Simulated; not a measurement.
Species: Cn. Configuration: [Rn] 5f14 6d10 7s2 (a chosen configuration; the ground configuration is not known).

Calculated with a radial shooting solver on a logarithmic mesh with Libxc functionals: scalar-relativistic Kohn-Sham, LDA (Slater exchange, Perdew-Wang correlation), spin-polarised, spherical densities, finite nucleus; Fermi nuclear charge, rms radius 6.07 fm (estimated from 0.836 A^(1/3) + 0.57 fm); hard spherical wall at 2.5 bohr.

Energy parts (Ry):
total: -93760.9529
kinetic: 124083.5162
electron-nucleus: -250244.9941
Hartree: 33727.4683
exchange-correlation: -1326.9433

Orbitals (lengths in bohr, moments of r in powers of bohr; <r^-3> diverges for s and p1/2; r(90%) holds 90 % of the orbital's charge):
| orbital | occ. | eigenvalue (Ry) | r(90%) | <r^-3> | <r^2> |
|---|---|---|---|---|---|
| 1s | 2 | -14109.41 | 0.0187 | - | 0.0001408 |
| 2s | 2 | -2869.491 | 0.0653 | - | 0.002047 |
| 2p | 6 | -2156.655 | 0.0685 | 116000 | 0.002132 |
| 3s | 2 | -766.4565 | 0.159 | - | 0.01333 |
| 3p | 6 | -576.3077 | 0.176 | 30530 | 0.01601 |
| 3d | 10 | -460.5623 | 0.167 | 2680 | 0.01369 |
| 4s | 2 | -216.3873 | 0.328 | - | 0.05956 |
| 4p | 6 | -154.8648 | 0.371 | 8858 | 0.07554 |
| 4d | 10 | -110.8662 | 0.392 | 733.2 | 0.08151 |
| 4f | 14 | -69.97636 | 0.384 | 172.1 | 0.07369 |
| 5s | 2 | -53.82564 | 0.637 | - | 0.2296 |
| 5p | 6 | -33.31834 | 0.743 | 2535 | 0.3094 |
| 5d | 10 | -17.33330 | 0.855 | 184.4 | 0.3994 |
| 5f | 14 | -2.78168 | 1.09 | 30.74 | 0.6031 |
| 6s | 2 | -7.58977 | 1.33 | - | 0.9815 |
| 6p | 6 | -2.29259 | 1.66 | 479.6 | 1.514 |
| 6d | 10 | 1.80747 | 1.92 | 27.71 | 2.148 |
| 6f | 0 | 5.68541 | 2.07 | 6.718 | 2.672 |
| 7s | 2 | 2.77200 | 2.08 | - | 2.715 |
| 7p | 0 | 5.66707 | 2.13 | 386.3 | 2.775 |
| 7d | 0 | 9.45529 | 2.17 | 44.91 | 2.628 |

The highest occupied level is 7s at 37.715 eV. The electron density at the nucleus is 4.034e+07 e/bohr^3 (large components only).

Time and hardware: the calculation behind this took 0.36 s of wall time on one thread (processor not recorded).
